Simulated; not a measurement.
`C=N[SiH](C)O` and `C[SiH](O)[SeH]` differ in one atom or group.

PBE0-D4/def2-TZVP geometries, multiplicity 1. Each molecule was computed in one conformer, which needn't be the lowest.

Scalar relativity is left out up to krypton. Spin–orbit coupling is left out; it splits and shifts lone-pair levels of the heavy atoms by tenths of an eV.

```csv
property,`C=N[SiH](C)O`
HOMO energy (ωB97M-V/def2-TZVPP) / eV,-9.38
LUMO energy (B3LYP/def2-TZVPP) / eV,-1.05
LUMO energy (PBE0/def2-TZVPP) / eV,-0.79
"ideal-gas entropy at 298 K and 1 bar (rigid rotor, harmonic PBE0-D4/def2-TZVP) / J/(mol·K)",349
HOMO energy (B3LYP/def2-TZVPP) / eV,-6.81
size of the dipole moment (B3LYP/def2-TZVPP) / D,1.36
```

(1) Give the same properties after the change, and the shifts. (Estimate.)

Results:

(1) Computed: 
| property | `C[SiH](O)[SeH]` | shift |
| --- | --- | --- |
| HOMO energy (ωB97M-V/def2-TZVPP) / eV | -9.24 | 0.14 |
| LUMO energy (B3LYP/def2-TZVPP) / eV | -0.05 | 1.00 |
| LUMO energy (PBE0/def2-TZVPP) / eV | 0.24 | 1.03 |
| ideal-gas entropy at 298 K and 1 bar (rigid rotor, harmonic PBE0-D4/def2-TZVP) / J/(mol·K) | 350 | 1 |
| HOMO energy (B3LYP/def2-TZVPP) / eV | -6.82 | -0.01 |
| size of the dipole moment (B3LYP/def2-TZVPP) / D | 0.58 | -0.78 |

With PBE0 the HOMO falls by 0.05 eV and the LUMO rises by 1.03 eV, so the gap widens by about 1.08 eV. PBE moves the HOMO by -0.32 eV and ωB97M-V by 0.14 eV. The zero-point energy changes by -58.5 kJ/mol with -6 modes. Dipoles are sizes alone; their direction can turn.

Positive LUMOs are unbound, so they and the gaps depend on the basis.

B3LYP here is the variant with VWN-RPA as its local correlation; programs differ in this.

Wall times of runs on species here (10 to 12 atoms): PBE0-D4/def2-TZVPP single point (2 runs), 1.5 to 1.6 s each; B97M-V/def2-TZVPP single point (2 runs), 3.5 to 3.8 s each; wB97M-V/def2-TZVPP single point (2 runs), 5.5 to 6 s each; PBE0-D4/def2-TZVP relaxation (2 runs), 14 to 26 s each; PBE0-D4/def2-TZVP vibrational analysis (2 runs), 77 s to 1.9 min each. They ran on 4 threads of Intel Xeon 6975P-C. The hosts were shared with other jobs. The program was a development build.
